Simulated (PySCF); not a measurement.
C3H9Cl3HfOSi

C3H9Cl3HfOSi is a molecule, neutral, singlet. The structure, one conformer, was relaxed in the gas phase by PBE0-D3(BJ)/def2-SVP. No frequency run checks that it is a minimum.

SMILES: C[Si](C)(C)[O][Hf]([Cl])([Cl])[Cl]

Coordinates in Å:
```
C1     -2.068    0.278    0.467
Si2    -0.229    0.503    0.232
C3      0.678    0.645    1.859
C4      0.171    1.919   -0.919
O5      0.338   -0.915   -0.516
Hf6     1.066   -2.496   -1.241
Cl7     3.319   -2.063   -1.755
Cl8     0.863   -4.171    0.394
Cl9    -0.163   -3.051   -3.165
H10    -2.572    0.143   -0.502
H11    -2.274   -0.610    1.085
H12    -2.518    1.151    0.967
H13     0.346    1.532    2.421
H14     0.496   -0.242    2.487
H15     1.763    0.733    1.697
H16    -0.123    2.883   -0.475
H17    -0.362    1.810   -1.877
H18     1.251    1.957   -1.131
```

Shieldings: GIAO PBE0/pcSseg-1, def2-SVP on Hf; none for Hf. Shifts are against computed references at the same level: C TMS (σ 184.4 ppm), H TMS (σ 31.27 ppm), Si TMS (σ 352.0 ppm). Core levels by delta-SCF with SCAN, pcX-2 on the ionised atom and pcseg-1 elsewhere (x2c-SVPall past Kr), spin-free X2C (2p3/2 is the spin-free 2p value less a third of a first-order spin-orbit splitting); from the vacuum level, for chosen atoms.

Give the shieldings and core levels atom by atom.


```csv
atoms,bonded to,σ (ppm),δ (ppm),core level (eV)
C1,1 Si + 3 H,183.0,1.4,1s 290.32
Si2,3 C + 1 O,317.7,34.3,2p3/2 107.03
C3,1 Si + 3 H,182.7,1.7,1s 290.32
C4,1 Si + 3 H,183.0,1.4,1s 290.33
O5,1 Hf + 1 Si,-6.8,-,1s 537.72
Cl7,1 Hf,560.0,-,-
Cl8,1 Hf,558.6,-,-
Cl9,1 Hf,557.7,-,-
H10 H11 H12,1 C,30.99,0.27,-
H13 H14 H15,1 C,30.98,0.29,-
H16 H17 H18,1 C,30.99,0.28,-
```

Values are those of this one static structure, with the three H of a rotating XH3 group averaged; atoms that internal rotation interchanges would show their mean in an NMR spectrum.

By CAM-B3LYP/def2-SVPD (TDDFT singlets, Tamm-Dancoff triplets, ionisation by delta-SCF), where does absorption start, and what does vertical ionisation take?

The first singlet with intensity lies at 6.84 eV (f 0.023); what lies below it is dark. The lowest singlet lies at 6.59 eV (f 0.000), the strongest of the first 6 at 6.86 eV (f 0.042), the lowest triplet at 6.32 eV; vertical ionisation takes 11.44 eV.

Shieldings and excitations lack spin-orbit coupling, which matters at and next to atoms heavier than Zn. Atoms past Kr carry effective core potentials, except in core-level runs.

The 3 runs behind this took 15 min in all, one thread each of Arm Neoverse V2 on a shared host, launched as `OMP_NUM_THREADS=1 python cluster_run.py task.json out`.
